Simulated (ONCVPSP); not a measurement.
## Before and after: ONCV potential for At

```
Element                 : astatine (At)
Generator               : ONCVPSP 4.0.1
Type                    : optimised norm-conserving Vanderbilt (ONCV)
Functional              : Wu-Cohen
Relativity              : scalar-relativistic
Frozen core             : [Xe] 4f14
Valence charge          : 17
Reference configuration : 5d10 6s2 6p5
Partial waves           : 6s: rc 1.85 bohr, ncon 3, nbas 7, qcut 3.8 1/bohr, local; 6p: rc 1.85 bohr, ncon 4, nbas 8, qcut 4.7 1/bohr, 1 projector; 5d: rc 1.85 bohr, ncon 4, nbas 9, qcut 8.2 1/bohr, 1 projector
Local potential         : the s channel
Core correction         : Teter function, fcfact 5.5, rcfact 1.3
```

Change: core correction Teter function, fcfact 5.5, rcfact 2.02.

Cutoffs: the cutoffs (Ha) at which the residual kinetic energy of the hardest occupied pseudo-wave falls to 1 and 0.1 mHa per electron; they do not see the model core or the augmentation charge, which bear on the density cutoff. Errors are all-electron minus pseudo energies relative to the spin-unpolarised reference configuration.

What does the change do?

The potential gets neither clearly harder nor softer (26 Ha and 50 Ha → 26 Ha and 50 Ha); of the 4 tests that both files solve, the error grows in 3 and shrinks in 1 by more than 15 % and 0.3 meV (median size 4.2 → 34.5 meV); neither file shows a bound ghost. A model core, the more so a compact one, raises the density cutoff, which this test does not measure.

| quantity | base | changed |
| --- | --- | --- |
| cutoff, loose | 26 Ha | 26 Ha |
| cutoff, tight | 50 Ha | 50 Ha |
| bound ghosts | none | none |
| GHOST(+) flags under 300 eV | none | none |
| error for 5d10 6s2 6p4, meV [ΔE 10.52 eV] | -3.3 | -1.6 |
| error for 5d10 6s2 6p3, meV [ΔE 29.30 eV] | -4.5 | -6.2 |
| error for 5d10 6s2 6p2, meV [ΔE 57.02 eV] | -3.8 | -63 |
| error for 5d9 6s2 6p6, meV [ΔE 34.68 eV] | -242 | -294 |
| s: phases at 1.88 bohr within 0.05 rad from the reference energy up to (Ha; the scan ends near 5) | 2.0 | 2.0 |
| p: phases at 1.88 bohr within 0.05 rad from the reference energy up to (Ha; the scan ends near 5) | 2.1 | 2.1 |
| d: phases at 1.88 bohr within 0.05 rad from the reference energy up to (Ha; the scan ends near 5) | 0.0 | 0.0 |
| rms error of d²Exc/dni dnj with the model core, mHa | 1.17 | 4.60 |

Time and hardware: two timed runs behind this took 4.3 s of wall time each, on one thread (processor not recorded).
